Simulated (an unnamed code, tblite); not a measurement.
Cost and result up the ladder for cis-Ni(CN)2(CO)2 (NiC4N2O2) (9 atoms). Charge 0, multiplicity 1. Geometry: PBE0-D4/def2-SVP.

```xyz
9

Ni    0.020   -0.112    0.027
C     0.015    0.927   -1.492
N     0.034    1.507   -2.499
C    -0.436    1.429    0.923
N    -0.724    2.353    1.567
C    -0.040   -0.926    1.662
O    -0.092   -1.374    2.694
C     0.473   -1.495   -1.078
O     0.750   -2.309   -1.805
```

The unnamed code on 4 threads of Arm Neoverse N1 on a shared host; xTB runs through tblite. Times are rough, summed over both states, and most runs start from the orbitals of an earlier one. PBE0-D4/def2-TZVP serves as the yardstick here, not as an exact answer. The other state is a doublet.

The xTB rows come from tblite. HOMO above LUMO, or a gap near zero within one spin, warns that the state may not be the lowest or that an electron is smeared out.

Run but left out: HF/def2-SVP, MP2/def2-SVP, CCSD/def2-SVP, CCSD(T)/def2-SVP (singlet: restricted singlet, unstable towards broken spin symmetry).

Raw xTB energies of ions are shifted by several eV.

```tsv
level	functions	wall time	vertical IE (eV)	difference from PBE0-D4/def2-TZVP (eV)	remarks
GFN2-xTB	41	–	14.59	3.53	–
GFN1-xTB	41	–	15.87	4.81	–
PBE-D4/def2-TZVP (with forces)	293	46 s	10.72	-0.33	gap within one spin near zero (+1 doublet)
PBE0-D4/def2-TZVP (with forces)	293	1.8 min	11.05	0.00	–
```
